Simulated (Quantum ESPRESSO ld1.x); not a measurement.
The numbers below are computed, except where a source is named.
All-electron atom: Cm2+ in [Rn] 5f8. Code: ld1.x of Quantum ESPRESSO 7.5. Model: Dirac Kohn-Sham, PBEsol, spin-unpolarised, spherical densities, point nucleus; open shells are shared between the two j in proportion to 2j + 1; speed of light set to 116.481 atomic units (0.85 times the physical value, a model run).

Normalised radial functions P(r) = r R(r) (large component), r in bohr:

```
   r/bohr * 5p3/2, o 5d3/2 (the largest magnitude, 1.41, reaches the edge; | marks zero, & curves that meet)
 0.001091                             &
 0.001467                             &
 0.001973                             &
 0.002652                             &
 0.003566                             o*
 0.004756                             o*
 0.006394                             o *
 0.008597                             o  *
  0.01156                             |o  *
  0.01554                             |o    *
  0.02089                             | o    *
  0.02809                             |  o    *
  0.03746                             |    o *
  0.05037                             |  *    o
  0.06772                         *   |         o
  0.09105                   *         |        o
   0.1224                   *         |   o
   0.1646                        o    *
   0.2213                o            |            *
   0.2951                 o           |              *
   0.3968                           * |o
   0.5335       *                     |                 o
   0.7172  *                          |                        o
   0.9643            *                |                   o
    1.296                       *     |        o
    1.743                            *|  o
    2.325                             *o
    3.126                             &
    4.202                             &
     5.65                             &
```

5p3/2: eigenvalue -239.93 eV, 3 radial nodes at r = 0.0580, 0.165, 0.388 bohr, <r> = 0.710 bohr, 90 % of the charge inside 1.01 bohr. 5d3/2: eigenvalue -136.47 eV, 2 radial nodes at r = 0.142, 0.388 bohr, <r> = 0.788 bohr, 90 % of the charge inside 1.15 bohr.

Time and hardware: the run behind this took 1.1 s of wall time on one thread (processor not recorded).
